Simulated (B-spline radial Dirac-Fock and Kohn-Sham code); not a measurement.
Core and valence levels of U³⁶⁺

System: U³⁶⁺ in the configuration [Kr] 4d10 4f10; nuclear rms radius 5.8571 fm (A = 238).

Input file task.json (cfg lists n, l and occupation; rrms is the nuclear radius in fm):

```json
{"items": [{
  "Z": 92,
  "q": 36,
  "cfg": [[1, 0, 2], [2, 0, 2], [2, 1, 6], [3, 0, 2], [3, 1, 6], [3, 2, 10], [4, 0, 2], [4, 1, 6], [4, 2, 10], [4, 3, 10]],
  "A": 238,
  "rrms": 5.8571,
  "do": ["binding"]
}]}
```

Command: `python xray_run.py task.json out`

Calculated with a radial atomic solver, using Dirac-Fock (average of configuration) total-energy differences with a finite nucleus, the Breit interaction including its frequency dependence, and self-energy and vacuum-polarisation corrections. Correlation energy is missing from these numbers. Energies are counted from the vacuum level.

All terms are in eV, carry their sign (relaxation lowers the binding energy) and add up to the binding energy; ⟨r⟩ is the mean radius of the orbital in the initial state.

```csv
subshell,−ε (Koopmans),relaxation,Gaunt,retardation,self-energy,vacuum polarisation,binding energy,⟨r⟩ (bohr)
K,117715.8,-83.27,-530.56,51.13,-341.38,85.17,116896.9,0.014
L1,23196.2,-42.36,-65.10,5.08,-55.87,13.42,23051.3,0.057
L2,22389.5,-47.98,-109.61,10.55,-4.95,1.58,22239.1,0.046
L3,18555.2,-42.12,-69.80,16.57,-5.19,-0.38,18454.3,0.056
M1,6854.4,-17.49,-13.52,1.09,-13.25,3.17,6814.4,0.147
M2,6489.6,-18.89,-22.41,1.82,-1.56,0.42,6448.9,0.138
M3,5591.6,-16.11,-14.01,3.46,-1.44,-0.11,5563.4,0.156
M4,5018.7,-19.28,-10.40,1.05,0.76,-0.13,4990.7,0.135
M5,4837.7,-18.33,-7.50,1.14,0.30,-0.12,4813.2,0.140
N1,2633.5,-3.63,-3.79,0.35,-3.75,0.90,2623.6,0.313
N2,2467.3,-3.80,-6.05,0.52,-0.43,0.12,2457.7,0.311
N3,2215.7,-2.93,-3.67,0.97,-0.40,-0.03,2209.6,0.342
N4,1949.8,-3.24,-2.43,0.27,0.19,-0.03,1944.6,0.335
N5,1901.7,-2.95,-1.68,0.30,0.07,-0.03,1897.4,0.344
"N6,7",1560.3,-3.57,-0.43,0.05,0.14,-0.02,1556.5,0.326
```

For the deepest level, K (1s), the Breit terms make up -0.410 % of the binding energy, QED -0.219 % and orbital relaxation -0.071 %.

Spin-orbit splittings: 2p 3784.8 eV, 3p 885.5 eV, 3d 177.6 eV, 4p 248.0 eV, 4d 47.19 eV.

Going to the tabulated ground configuration of the next ion removes an electron from N6,7 (4f), computed at 1556.5 eV. NIST lists 1520 ± 80 eV as the ionisation energy of this species (theoretical), -36.48 eV from the computed value, within the stated uncertainty.
